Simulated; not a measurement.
A set of 12 reactions (substitution), with CCSD(T)/CBS values in kJ/mol:

```
                                                                                                                                               reaction     ΔE
                                                                                                                      `C=C=CS` + `BN` → `BNC=C=C` + H₂S    6.4
                                                      `C[SiH](S)N[SiH3]` + `[CH3][Ge]([OH])([OH])[OH]` → `C[O][Ge]([CH3])([OH])[OH]` + `[SiH3]N[SiH2]S`  107.9
                                                                                                                    `NCB(O)Cl` + H–F → `OB(Cl)CF` + NH₃   25.8
                                                                      `C[CH](C)[SbH2]` + `[NH2][GeH]([F])[Cl]` → `C[NH][GeH]([F])[Cl]` + `C[CH2][SbH2]`   42.1
                                                                                                                `CC1(F)OCO1` + NH₃ → `CC1(N)OCO1` + H–F   -0.3
                                                                                                               `C=CC1=CC1` + CH₃OH → `COC1=CC1` + `C=C`   54.5
                                                                                                                  `C#CCOCC` + `OBF` → `CCOBF` + `C#CCO`   14.4
                                                                                         `C#CCOCC` + `[OH][GeH2][SiH3]` → `C#C[O][GeH2][SiH3]` + `CCOC`   55.7
                                                                                                               `C=C=C(C)S` + CH₃OH → `C=C=C(C)OC` + H₂S   30.1
                                                                                                            `FCc1ccccc1` + `CSS` → `CSSCF` + `c1ccccc1`   -0.3
`CC1=CC(C(F)(F)F)=[O+][Ga-]([CH3])([CH3])[O]1` + `[OH][Ti]([OH])([OH])[F]` → `CC1=CC(C(F)(F)F)=[O+][Ti-]([OH])([OH])([F])[O]1` + `[CH3][Ga]([CH3])[OH]`   46.8
                                                             `C[SiH2][SiH](O)F` + `[CH3][GeH]([OH])[SeH]` → `C[O][GeH]([CH3])[SeH]` + `O[SiH](F)[SiH3]`   98.1
```

Gas-phase electronic energies from the program, PBE0-D4/def2-TZVP geometries. CCSD(T)/CBS adds triple-zeta CCSD(T) − MP2 to the extrapolated MP2 energy (def2 sets, frozen cores). This one scheme is used for every species. Functionals use def2-TZVPP. def2 core potentials past Kr. For Ga, Ge, Sb, Se, Ti outer-core shells are correlated without core-valence functions, which leaves a few kJ/mol of doubt a bond. Scalar relativity is left out up to krypton. One conformer a species, not always the lowest.

(1) Give the mean, mean absolute and largest difference (level minus CCSD(T)/CBS, kJ/mol) for: PBE-D4, PBE0-D4, B2PLYP, PBE, r2SCAN, PBE0, HF/def2-TZVPP, MP2/def2-TZVPP, SCS-MP2/def2-TZVPP, CCSD(T)/def2-TZVPP, MP2/def2-QZVPP, SCS-MP2/def2-QZVPP, HF/CBS(def2), CCSD/CBS(def2). (Estimate.)

The largest T1 diagnostic in the set is 0.023, for `[OH][Ti]([OH])([OH])[F]` (customary mark 0.02).

CCSD(T)/CBS is a level of theory with its own doubt, and the functionals carry their triple-zeta basis error, so these figures describe this set and don't rank the functionals.

Results:

(1) Computed: 
```csv
level,mean,mean absolute,largest
PBE-D4,-2.7,5.1,-16.1
PBE0-D4,-0.8,4.0,-13.6
B2PLYP,-1.9,5.2,-11.1
PBE,-3.1,6.1,-14.2
r2SCAN,-1.5,5.5,14.0
PBE0,-1.1,5.0,12.0
HF/def2-TZVPP,-3.7,12.5,23.5
MP2/def2-TZVPP,3.3,4.2,15.7
SCS-MP2/def2-TZVPP,0.7,3.3,16.6
CCSD(T)/def2-TZVPP,-0.8,3.7,9.7
MP2/def2-QZVPP,3.7,4.9,9.6
SCS-MP2/def2-QZVPP,1.2,2.0,11.1
HF/CBS(def2),-3.9,12.4,23.4
CCSD/CBS(def2),0.2,1.5,4.8
```

Wall times of runs on species here (2 to 23 atoms): PBE-D4/def2-TZVPP single point (43 runs), 0.2 to 12 s each on 2 to 11 threads, plus one NVIDIA H100 GPU for 5 of the runs; PBE0-D4/def2-TZVPP single point (43 runs), 0.15 to 15 s each on 2 to 11 threads, plus one NVIDIA H100 GPU for 5 of the runs; CCSD(T)/def2-QZVPP single point (8 runs), 0.75 to 87 s each on 2 threads, plus one NVIDIA H100 GPU for 2 of the runs; PBE0-D4/def2-TZVP relaxation (43 runs), 0.6 s to 7.6 min each on 2 to 11 threads, plus one NVIDIA H100 GPU for 6 of the runs; CCSD(T)/def2-TZVPP single point (43 runs), 0.25 s to 13 min each on 2 to 11 threads, plus one NVIDIA H100 GPU for 7 of the runs; PBE0-D4/def2-TZVP vibrational analysis (29 runs), 1.2 s to 10 min each on 2 to 4 threads, plus one NVIDIA H100 GPU for one of the runs. They ran on various AMD EPYC, Arm Neoverse and Intel Xeon processors (where recorded). Some hosts and some GPUs were shared, so the times are rough. The program was a development build.
